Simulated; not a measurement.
`[CH3][Al]([NH2])[Cl]` + `O=C/C=C\O` → `[CH3][Al-]1([Cl])[O]C=CC=[O+]1` + NH₃ at 298.15 K and 1 bar (ligand exchange at the Al–N bond).

Isolated molecules relaxed with PBE0-D4/def2-TZVP; ΔE leaves out vibrations. CCSD(T)/CBS is the MP2 limit (def2-TZVPP, def2-QZVPP) plus CCSD(T) − MP2 in def2-TZVPP, frozen cores. This one scheme is used for every species. Each species was taken in one conformer, which may not be the lowest.

| species | CCSD(T)/CBS energy (Eh) | H − E (kJ/mol) | S (J/(mol·K)) |
| --- | --- | --- | --- |
| `[CH3][Al]([NH2])[Cl]` | -797.68797 | 186.3 | 343.5 |
| `O=C/C=C\O` | -266.88308 | 192.4 | 289.0 |
| `[CH3][Al-]1([Cl])[O]C=CC=[O+]1` | -1008.12664 | 281.0 | 406.6 |
| NH₃ | -56.50880 | 100.5 | 192.4 |

H − E and S are ideal-gas, rigid-rotor, harmonic terms from PBE0-D4/def2-TZVP, for one conformer and one mirror image of each species. 1 Eh = 2625.50 kJ/mol, R = 8.31446 J/(mol·K).

Task: By hand: ΔE, ΔH, ΔS and ΔG.

Result: ΔE = (-1008.12664) + (-56.50880) − (-797.68797) − (-266.88308) = -0.06439 Eh = -169.1 kJ/mol. Δ(H − E) = 281.0 + 100.5 − 186.3 − 192.4 = 2.8, so ΔH = -166.3 kJ/mol. ΔS = 406.6 + 192.4 − 343.5 − 289.0 = -33.5 J/(mol·K). ΔG = -166.3 − 298.15 × (-33.5)/1000 = -156.3 kJ/mol.

Task: By hand: the equilibrium constant, and the temperature at which ΔG would vanish if ΔH and ΔS stayed fixed.

Result: log₁₀ K = −ΔG/(RT ln 10) = 27.4. ΔG = 0 at ΔH/ΔS = 4964 K, far beyond where these terms or the molecules hold.

ΔH outweighs TΔS. A doubt of 5 kJ/mol in ΔE shifts log₁₀ K by 0.9 here. Other conformers and mirror images would add mixing entropy, several J/(mol·K) or more a flexible species. Modes under 60 cm⁻¹, often nearly free rotors, make the harmonic entropy too high. These are equilibria of isolated gas molecules and say nothing of rates. Largest T1 diagnostic: 0.018 (customary marks: 0.02 for closed shells, 0.045 for open ones).

Wall times of runs on species here (4 to 14 atoms): PBE0-D4/def2-TZVPP single point (4 runs), 0.46 to 3.7 s each on 2 threads, plus one NVIDIA H100 GPU for one of the runs; PBE0-D4/def2-TZVP vibrational analysis (4 runs), 7.5 s to 2.3 min each on 2 threads, plus one NVIDIA H100 GPU for one of the runs. The processor was AMD EPYC 7R13 (where recorded). Some hosts and some GPUs were shared with other jobs. The program was a development build.
